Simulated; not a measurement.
A set of 12 reactions (group exchange), with CCSD(T)/CBS values in kJ/mol:

```csv
reaction,ΔE
`CBCSC` + `[CH3][GaH][SH]` → `C[BH][GaH][CH3]` + `CSCS`,183.2
`[SiH3]N[SiH](Cl)Cl` + `[CH3][AlH][SiH3]` → `[SiH3][CH2][AlH][SiH3]` + `N[SiH](Cl)Cl`,46.1
`[GeH3][SeH]` + BH₃ → `B[SeH]` + GeH₄,-45.5
`[SiH3][SiH2][O][SnH3]` + `C=Cc1ccccc1` → `[SnH3][c]1ccccc1` + `C=CO[SiH2][SiH3]`,110.2
`CB(Cl)OC(C)=O` + `FCI` → `CB(F)OC(C)=O` + `ClCI`,-80.9
`ClCC1=CN1` + `CCF` → `CC(F)CCl` + `C1=CN1`,1.7
`CCC#CCCCCC` + `[BH2][AlH2]` → `CCC[BH][AlH2]` + `CCC#CCC`,-37.3
`[NH2][GeH2][CH2]O` + `N[SiH3]` → `N[SiH2][CH2][GeH2][NH2]` + H₂O,-126.5
`CS[S][GeH3]` + `CC/C=C(/O)F` → `O/C(F)=[CH]\[GeH3]` + `CCSSC`,45.1
`S[SiH]1CC1` + `C=CCC[SiH3]` → `[SiH3]C[SiH]1CC1` + `C=CCS`,55.0
`FCBI` + `[AlH2][GeH3]` → `FC[BH][GeH2][AlH2]` + HI,69.8
`C/C=C(\F)[SeH]` + `O[SiH3]` → `O[SiH2][SeH]` + `C/C=C\F`,-115.6
```

Calculated with an electronic-structure code (gas phase, PBE0-D4/def2-TZVP geometries, no zero-point term in ΔE). CCSD(T)/CBS adds triple-zeta CCSD(T) − MP2 to the extrapolated MP2 energy (def2 sets, frozen cores). This one scheme is used for every species. Double bonds are as drawn, so ΔE can hold a change between cis and trans. DFT in def2-TZVPP. B3LYP here is the variant with VWN-RPA as its local correlation; programs differ in this. def2 core potentials past Kr. For Ga, Ge, I, Se, Sn outer-core shells are correlated without core-valence functions, which leaves a few kJ/mol of doubt a bond. Scalar relativity is left out up to krypton. Each species was taken in one conformer, which may not be the lowest.

Give the mean, mean absolute and largest difference (level minus CCSD(T)/CBS, kJ/mol) for: PBE0-D4, B3LYP-D4, ωB97X-V, ωB97M-V, PBE, r2SCAN, B3LYP, HF/def2-TZVPP, MP2/def2-TZVPP, SCS-MP2/def2-TZVPP, HF/def2-QZVPP, MP2/def2-QZVPP, MP2/CBS(def2), CCSD/CBS(def2). (Best estimate.)

The calculation gave: 
```tsv
level	mean	mean absolute	largest
PBE0-D4	0.2	4.7	8.7
B3LYP-D4	2.3	4.6	13.0
ωB97X-V	2.0	3.3	13.9
ωB97M-V	0.8	2.9	8.3
PBE	-0.1	9.0	23.0
r2SCAN	1.2	4.6	12.1
B3LYP	3.4	5.6	26.3
HF/def2-TZVPP	8.0	8.9	21.1
MP2/def2-TZVPP	1.5	3.7	7.2
SCS-MP2/def2-TZVPP	3.0	3.7	8.7
HF/def2-QZVPP	8.2	9.2	21.2
MP2/def2-QZVPP	1.1	3.4	-7.8
MP2/CBS(def2)	0.7	3.5	-9.4
CCSD/CBS(def2)	0.6	1.4	3.6
```

The largest T1 diagnostic in the set is 0.014, for `CB(F)OC(C)=O` (customary mark 0.02).

CCSD(T)/CBS is a level of theory with its own doubt, and the functionals carry their triple-zeta basis error, so these figures describe this set and don't rank the functionals.

Wall-clock times of runs on species here (2 to 25 atoms): PBE0-D4/def2-TZVPP single point (48 runs), 0.2 to 28 s each on 2 to 4 threads, plus one NVIDIA H100 GPU for 7 of the runs; wB97X-V/def2-TZVPP single point (48 runs), 0.5 to 16 s each on 2 to 4 threads, plus one NVIDIA H100 GPU for 7 of the runs; PBE0-D4/def2-TZVP relaxation (48 runs), 0.8 s to 1.7 min each on 2 to 4 threads, plus one NVIDIA H100 GPU for 7 of the runs; PBE0-D4/def2-TZVP vibrational analysis (33 runs), 0.8 s to 4.5 min each on 2 to 4 threads, plus one NVIDIA H100 GPU for 3 of the runs. They ran on various AMD EPYC, Arm Neoverse and Intel Xeon processors (where recorded). Some hosts and some GPUs were shared, so the times are rough. The program was a development build.
